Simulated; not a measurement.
Calculated with an electronic-structure code (gas phase, PBE0-D4/def2-TZVP geometries, no zero-point term in ΔE). CCSD(T)/CBS adds triple-zeta CCSD(T) − MP2 to the extrapolated MP2 energy (def2 sets, frozen cores). For Br outer-core shells are correlated without core-valence functions, which leaves a few kJ/mol of doubt a bond. Scalar relativity is left out up to krypton. One conformer a species, not always the lowest.

`C#[C][Al]([NH2])[F]` + `[F][Al]([F])[Br]` → `C#[C][Al]([F])[F]` + `[NH2][Al]([F])[Br]`  (redistribution)

```json
{"species": "`C#[C][Al]([NH2])[F]`", "CCSD(T)/def2-SVP energy (Eh)": "-473.81127"}
{"species": "`[F][Al]([F])[Br]`", "CCSD(T)/def2-SVP energy (Eh)": "-3013.55510"}
{"species": "`C#[C][Al]([F])[F]`", "CCSD(T)/def2-SVP energy (Eh)": "-517.63022"}
{"species": "`[NH2][Al]([F])[Br]`", "CCSD(T)/def2-SVP energy (Eh)": "-2969.73848"}
```

Problem. Work out ΔE.

Solution. ΔE = (-517.63022) + (-2969.73848) − (-473.81127) − (-3013.55510) = -0.00233 Eh = -0.06 eV. CCSD(T)/CBS gives -0.06 eV.

Largest T1 diagnostic among the species: 0.014.

Leaving LDA and LC-ωPBE aside and taking each functional with its dispersion term where it has one, the values, not all of them listed here, spread over 0.01 eV, from BHLYP-D4 to B97M-V.

Wall times of runs on species here (4 to 8 atoms): CCSD(T)/def2-SVP single point (4 runs), 1.7 to 3.7 s each; PBE0-D4/def2-TZVP relaxation (4 runs), 12 to 30 s each; PBE0-D4/def2-TZVP vibrational analysis (4 runs), 28 s to 2.2 min each. They ran on 2 threads of Arm Neoverse V2 (where recorded). Some hosts were shared, so the times are rough. The program was a development build.
